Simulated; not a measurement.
Reactions of C3H3BF2O2, SMILES `F[B-]1(F)OC=CC=[O+]1`.

Gas-phase electronic energies from the program, PBE0-D4/def2-TZVP geometries. CCSD(T)/CBS is the MP2 limit (def2-TZVPP, def2-QZVPP) plus CCSD(T) − MP2 in def2-TZVPP, frozen cores. This one scheme is used for every species, atoms too. For atomizations the MP2-based limit and the directly extrapolated one differ by several kJ/mol either way, and by 10 to 25 for some Ge, Se and Sn compounds, so smaller differences from it don't rank the levels. Double bonds are as drawn, so ΔE can hold a change between cis and trans. DFT in def2-TZVPP. B3LYP here is the variant with VWN-RPA as its local correlation; programs differ in this. Open shells (•) are unrestricted, without spin–orbit coupling. Spin–orbit coupling would lower the free atoms: a little for B, C, F, O. def2 core potentials past Kr. Bonds to I, Li, Mg are less sure, by a few kJ/mol each and by 10 to 20 or more in all where they break to atoms, as the def2 sets lack core-valence functions. Each species was taken in one conformer, which may not be the lowest.

| reaction | CCSD(T)/CBS(def2) (eV) |
| --- | --- |
| `F[B-]1(F)OC=CC=[O+]1` + HI → `FB(F)I` + `O=C/C=C\O` | 1.07 |
| `F[B-]1(F)OC=CC=[O+]1` + H₂S → `FB(F)S` + `O=C/C=C\O` | 0.95 |
| `F[B-]1(F)OC=CC=[O+]1` → B• + 3 C• + 2 F• + 3 H• + 2 O• | 54.97 |
| `F[B-]1(F)OC=CC=[O+]1` + NH₃ → `NB(F)F` + `O=C/C=C\O` | ? |
| `F[B-]1(F)OC=CC=[O+]1` + CH₃SH → `CSB(F)F` + `O=C/C=C\O` | 0.89 |
| `F[B-]1(F)OC=CC=[O+]1` + `O[SiH3]` → `FB(F)O[SiH3]` + `O=C/C=C\O` | ? |
| `F[B-]1(F)OC=CC=[O+]1` + `N[SiH3]` → `FB(F)N[SiH3]` + `O=C/C=C\O` | 0.37 |
| `F[B-]1(F)OC=CC=[O+]1` + `[CH3][Al]([OH])[OH]` → `[CH3][Al-]1([OH])[O]C=CC=[O+]1` + `OB(F)F` | -0.97 |
| `F[B-]1(F)OC=CC=[O+]1` + `[OH][Mg][OH]` → `[OH][Mg-]1[O]C=CC=[O+]1` + `OB(F)F` | -1.28 |
| `F[B-]1(F)OC=CC=[O+]1` + `[Li][OH]` → `OB(F)F` + `[Li-]1[O]C=CC=[O+]1` | ? |

Problem. Fill in the missing values. (Estimate.)

Solution. The calculation gave: `F[B-]1(F)OC=CC=[O+]1` + NH₃ → `NB(F)F` + `O=C/C=C\O`: +0.40 eV; `F[B-]1(F)OC=CC=[O+]1` + `O[SiH3]` → `FB(F)O[SiH3]` + `O=C/C=C\O`: +0.20 eV; `F[B-]1(F)OC=CC=[O+]1` + `[Li][OH]` → `OB(F)F` + `[Li-]1[O]C=CC=[O+]1`: -1.36 eV.

Largest T1 diagnostic: 0.018, for `O=C/C=C\O`.

Wall times of runs on species here (2 to 15 atoms): PBE0-D4/def2-TZVPP single point (21 runs), 0.25 to 13 s each on 2 to 4 threads, plus one NVIDIA H100 GPU for one of the runs; PBE0-D4/def2-TZVP relaxation (21 runs), 0.6 s to 1.8 min each on 2 to 4 threads, plus one NVIDIA H100 GPU for 2 of the runs; CCSD(T)/def2-QZVPP single point (11 runs), 2.6 to 85 s each on 2 to 4 threads, plus one NVIDIA H100 GPU for 3 of the runs; PBE0-D4/def2-TZVP vibrational analysis (21 runs), 2.9 s to 4.2 min each on 2 to 4 threads, plus one NVIDIA H100 GPU for 2 of the runs. They ran on various AMD EPYC, Arm Neoverse and Intel Xeon processors (where recorded). Some hosts and some GPUs were shared, so the times are rough. The program was a development build.
